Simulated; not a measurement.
Relaxation of a periodic cell of 13 atoms, Zr4CoSe8 (surface 1T-ZrSe2 monolayer, adsorbate Co), to a largest force component of 0.03 eV/Å in at most 60 steps.

These are results of DFT PBEsol, scalar-relativistic, plane waves, PAW, not measurements. Settings: cutoff 420 eV, k mesh 2x2x1, gaussian smearing 0.02 eV, spin collinear.

```xyz
13
Lattice="7.6000 0.0000 0.0000 -3.8000 6.5818 0.0000 0.0000 0.0000 13.9000" Properties=species:S:1:pos:R:3:forces:R:3
Zr 0.000 0.000 2.450 0.02 0.01 -0.34
Se 1.900 1.097 3.900 0.38 0.22 2.11
Se 0.000 2.194 1.000 -0.01 -0.12 -1.08
Zr -1.900 3.291 2.450 0.08 0.04 -0.24
Se 0.000 4.388 3.900 0.00 0.00 1.28
Se -1.900 5.485 1.000 -0.11 0.05 -1.07
Zr 3.800 0.000 2.450 -0.02 -0.10 -0.26
Se 5.700 1.097 3.900 -0.30 0.18 2.10
Se 3.800 2.194 1.000 0.00 0.00 -1.03
Zr 1.900 3.291 2.450 -0.09 0.03 -0.25
Se 3.800 4.388 3.900 0.00 -0.31 2.10
Se 1.900 5.485 1.000 0.10 0.05 -1.07
Co 3.846 2.236 5.210 -0.06 -0.06 -2.25
```

Question: Where does it end, and by what steps?

Answer: The forces met the threshold. Limits of this set-up: coarse k mesh, slab without dipole correction. After 8 steps the energy has fallen by 2.583 eV; Co13 moved furthest, 0.91 Å.

```csv
step,energy less start (eV),largest force component (eV/Å),accepted
0,0.0000,2.247,yes
1,-1.2803,2.170,yes
2,-1.7751,2.259,yes
3,-2.2166,1.644,yes
4,-2.5020,0.805,yes
5,-2.5628,0.303,yes
6,-2.5741,0.189,yes
7,-2.5820,0.041,yes
8,-2.5828,0.016,yes
```

```xyz
13
Lattice="7.6000 0.0000 0.0000 -3.8000 6.5818 0.0000 0.0000 0.0000 13.9000" Properties=species:S:1:pos:R:3
Zr 0.003 0.003 2.454
Se 1.841 1.064 4.144
Se 0.004 2.200 0.977
Zr -1.930 3.275 2.522
Se 0.004 4.391 4.051
Se -1.894 5.487 0.977
Zr 3.804 0.042 2.522
Se 5.766 1.064 4.145
Se 3.804 2.197 0.876
Zr 1.937 3.275 2.522
Se 3.803 4.463 4.145
Se 1.901 5.487 0.977
Co 3.803 2.197 4.300
```

Whether the end is a true minimum wasn't checked by a vibrational analysis.

Run time: 80 s on 4 threads of Intel(R) Xeon(R) Platinum 8488C (Sapphire Rapids), with other jobs on the host, peak memory 2.1 GiB.
